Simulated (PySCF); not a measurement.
ethynylcyclobutane (C6H8), SMILES C1CC(C#C)C1. Atoms are numbered in the order given.

```xyz
14

C      2.6857    -0.2221     0.0000
C      1.5239     0.1250     0.0000
C      0.1225     0.5106     0.0000
C     -0.8326    -0.0807     1.0835
C     -1.9325    -0.1903     0.0000
C     -0.8326    -0.0807    -1.0835
H      3.7155    -0.5243     0.0000
H      0.0460     1.6113     0.0000
H     -0.4795    -1.0682     1.4153
H     -1.0291     0.5431     1.9680
H     -2.5956     0.6888     0.0000
H     -2.5557    -1.0966     0.0000
H     -1.0291     0.5431    -1.9680
H     -0.4795    -1.0682    -1.4153
```

Geometry: B3LYP-D3(BJ)/def2-SVP.

Two levels are set side by side: PBE/pcSseg-1 (PySCF) and KT2/pcSseg-1 (PySCF). GIAO shifts against TMS (¹H), TMS (¹³C) at the same level; non-relativistic, no solvent, atoms listed together averaged. Differences are taken from unrounded values.

```
quantity                 PBE
----------------------  ----
δ(¹³C) of C1 (ppm)      74.3
δ(¹³C) of C2 (ppm)      91.8
δ(¹³C) of C3 (ppm)      31.3
δ(¹³C) of C4, C6 (ppm)  36.4
δ(¹³C) of C5 (ppm)      24.1
δ(¹H) of H7 (ppm)       2.15
δ(¹H) of H8 (ppm)       3.31
```

**Question.** These are the PBE values. What does KT2 give? (Estimate from the structure and the level; the computed values follow.)

**Answer.** 
| quantity | KT2 | PBE minus KT2 |
|---|---|---|
| δ(¹³C) of C1 (ppm) | 69.1 | 5.2 |
| δ(¹³C) of C2 (ppm) | 85.1 | 6.7 |
| δ(¹³C) of C3 (ppm) | 32.4 | -1.1 |
| δ(¹³C) of C4, C6 (ppm) | 37.7 | -1.3 |
| δ(¹³C) of C5 (ppm) | 24.9 | -0.9 |
| δ(¹H) of H7 (ppm) | 2.44 | -0.29 |
| δ(¹H) of H8 (ppm) | 3.46 | -0.15 |

Rough cost on one machine, each run with all the roots and properties that it gave: KT2 against PBE within a factor of 2.
